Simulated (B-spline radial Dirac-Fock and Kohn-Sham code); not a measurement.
These are calculated numbers from a radial atomic solver; the model is multi-electron Dirac-Fock with separately optimised hole states, Breit and Lamb-shift corrections added in first order. No correlation.

**Question.** An atom or ion in its tabulated ground configuration has these computed binding energies (the last is its least bound level). Which is it?

```
level  binding energy (eV)
2p1/2               9357.7
   3s               2815.7
3p1/2               2611.9
3d5/2               2062.0
   4s               1107.2
4p1/2               1019.8
   4d                832.0
```

**Answer.** Dy²⁴⁺: Z = 66 with 42 electrons, [Kr] 4d6.

**Question.** Identify the element and charge state from the binding energies below (tabulated ground configuration; the least bound level is included).

```tsv
level	binding energy (eV)
1s	84941.8
2s	16697.1
2p3/2	14131.0
3p3/2	4642.2
3d5/2	4094.5
4p3/2	2117.7
4d	1911.2
```

**Answer.** Hg⁴⁰⁺: Z = 80 with 40 electrons, [Kr] 4d4. The hydrogen-like estimate √(E/Ry) = 79.0 for the K level lies 1.0 below Z (screening lowers it, relativity raises it); the outermost level, at 1911.2 eV, fixes the charge.

**Question.** An atom or ion in its tabulated ground configuration has these computed binding energies (the last is its least bound level). Which is it?

```csv
level,binding energy (eV)
1s,104790.2
2s,22204.5
2p1/2,21486.2
2p3/2,18592.5
3p1/2,7688.3
3p3/2,6990.9
3d5/2,6365.2
```

**Answer.** Fr⁵⁹⁺: Z = 87 with 28 electrons, [Ar] 3d10. The hydrogen-like estimate √(E/Ry) = 87.8 for the K level lies 0.8 above Z (screening lowers it, relativity raises it); the outermost level, at 6365.2 eV, fixes the charge.
